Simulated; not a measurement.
Program: an electronic-structure code.

The input (input.yaml):

```yaml
crystal:
  periodic: [false, false, false]
  atoms:
    - { symbol: O, position_ang: [-1.994834, 1.242877, -0.626919] }
    - { symbol: Ge, position_ang: [-0.779132, 1.533601, 0.668788] }
    - { symbol: Si, position_ang: [0.380288, -0.532449, 1.085332] }
    - { symbol: Si, position_ang: [1.017102, -1.392856, -1.008386] }
    - { symbol: H, position_ang: [-1.60023, 0.899265, -1.439124] }
    - { symbol: H, position_ang: [-1.629163, 2.026985, 1.8544] }
    - { symbol: H, position_ang: [0.208553, 2.646676, 0.229134] }
    - { symbol: H, position_ang: [-0.531895, -1.492763, 1.775337] }
    - { symbol: H, position_ang: [1.582341, -0.306967, 1.944369] }
    - { symbol: H, position_ang: [2.016766, -0.478597, -1.637336] }
    - { symbol: H, position_ang: [-0.18871, -1.436344, -1.89209] }
    - { symbol: H, position_ang: [1.596015, -2.764729, -0.919306] }
basis:
  gaussian: { orbitals: def2-SVP }
hamiltonian:
  xc: b3lyp
  dispersion: d4
neb:
  order_check: false
  images: 7
  f_tol: 0.05
  max_iterations: 8
  initial_path: idpp
  final_atoms:
    - { symbol: O, position: [-1.03196413, 1.54294551, -1.10847112] }
    - { symbol: Ge, position: [-0.74425497, 1.51842775, 0.67562371] }
    - { symbol: Si, position: [0.49647925, -0.49655785, 1.12708326] }
    - { symbol: Si, position: [0.85104272, -1.42896446, -1.00343795] }
    - { symbol: H, position: [-1.71891525, 0.92236543, -1.38510693] }
    - { symbol: H, position: [-2.10276265, 1.60221612, 1.4187693] }
    - { symbol: H, position: [0.07049139, 2.80212663, 0.92153938] }
    - { symbol: H, position: [-0.2814141, -1.4328754, 1.9945183] }
    - { symbol: H, position: [1.79182798, -0.1898344, 1.8051038] }
    - { symbol: H, position: [1.66892544, -0.50269459, -1.83534687] }
    - { symbol: H, position: [-0.47144132, -1.64621853, -1.66271979] }
    - { symbol: H, position: [1.54908664, -2.74623722, -0.91335609] }
```

Command:

```bash
$ dft run input.yaml --threads 2 --pin off --max-ram 3072MiB --backend cpu --events-out ev --progress --plain --runs-dir out
```

Q: What happens when this is run?

A: The program refused the input.

```
Error: 12 input errors — fix all and re-run
  1. invalid value for `neb.final_atoms`: atom 0 takes position alone, and under basis.gaussian position_ang alone
  2. invalid value for `neb.final_atoms`: atom 1 takes position alone, and under basis.gaussian position_ang alone
  3. invalid value for `neb.final_atoms`: atom 2 takes position alone, and under basis.gaussian position_ang alone
  4. invalid value for `neb.final_atoms`: atom 3 takes position alone, and under basis.gaussian position_ang alone
  5. invalid value for `neb.final_atoms`: atom 4 takes position alone, and under basis.gaussian position_ang alone
  6. invalid value for `neb.final_atoms`: atom 5 takes position alone, and under basis.gaussian position_ang alone
  7. invalid value for `neb.final_atoms`: atom 6 takes position alone, and under basis.gaussian position_ang alone
  8. invalid value for `neb.final_atoms`: atom 7 takes position alone, and under basis.gaussian position_ang alone
  9. invalid value for `neb.final_atoms`: atom 8 takes position alone, and under basis.gaussian position_ang alone
 10. invalid value for `neb.final_atoms`: atom 9 takes position alone, and under basis.gaussian position_ang alone
 11. invalid value for `neb.final_atoms`: atom 10 takes position alone, and under basis.gaussian position_ang alone
 12. invalid value for `neb.final_atoms`: atom 11 takes position alone, and under basis.gaussian position_ang alone
```

Run time: the B3LYP-D4/def2-SVP path search behind this (12 atoms in its input) lasted 0.02 s of wall time on 2 threads of Intel Xeon 6975P-C (Granite Rapids). The host was shared with other jobs. The program was a development build.
